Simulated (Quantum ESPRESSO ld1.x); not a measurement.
Q: These are the eigenvalues of the occupied orbitals of an atom or ion with whole-number occupations (eV). Method: Dirac Kohn-Sham, relativistic LDA (MacDonald-Vosko exchange, VWN5 correlation), spin-unpolarised, spherical densities, point nucleus; computed with ld1.x of Quantum ESPRESSO 7.5.

orbital   eigenvalue
1s1/2    -145011.426
2s1/2     -28110.854
2p1/2     -27166.872
2p3/2     -21105.062
3s1/2      -7302.676
3p1/2      -6878.584
3p3/2      -5445.369
3d3/2      -4809.345
3d5/2      -4534.740
4s1/2      -1954.707
4p1/2      -1759.271
4p3/2      -1367.830
4d3/2      -1067.747
4d5/2       -998.364
4f5/2       -600.715
4f7/2       -581.233
5s1/2       -449.990
5p1/2       -369.003
5p3/2       -266.027
5d3/2       -149.670
5d5/2       -134.448
6s1/2        -61.388
6p1/2        -37.429
6p3/2        -22.054
5f5/2         -6.738
5f7/2         -4.594
7s1/2         -4.294

Which element is it, and in what charge state? The configuration may be excited. Open shells, if any, fill j = l - 1/2 first.

A: Z = 101, mendelevium, charge 0: Md in [Rn] 5f13 7s2. The list shows which subshells hold electrons but not how many an open one holds; the 1s level, -5329.1 hartree, gives Z - s = 103.2 by -(Z - s)^2/2, which with screening and relativity narrows Z to a few neighbours, and the depths of the outer levels then fix element, charge and occupations together.

The run behind this needed 1.1 s of wall time on one thread of Intel Xeon at 2.6 GHz. The host was shared with other jobs, which can slow a run.
